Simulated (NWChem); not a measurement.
```
                        SMILES   formula       geometry optimised at
-  ---------------------------  --------  --------------------------
A                    C[As](C)C    C3H9As         PBE-D3(BJ)/def2-SVP
B  [Ti]([NH2])([Cl])([Cl])[Cl]  TiNH2Cl3               PBE0/def2-SVP
C                          N=B      BNH2       PBE0-D3(BJ)/def2-TZVP
D     [Cl][Ge]([Cl])([Cl])[Cl]     GeCl4  B3LYP/6-31G* (spherical d)
```

Task: Rank by dipole moment, lowest first, as NWChem gives it at Hartree-Fock/STO-3G. Flexible species stand in one conformer each, which need not be the lowest.

Result: D (0.01 D), C (0.32 D), A (0.68 D), B (3.29 D)
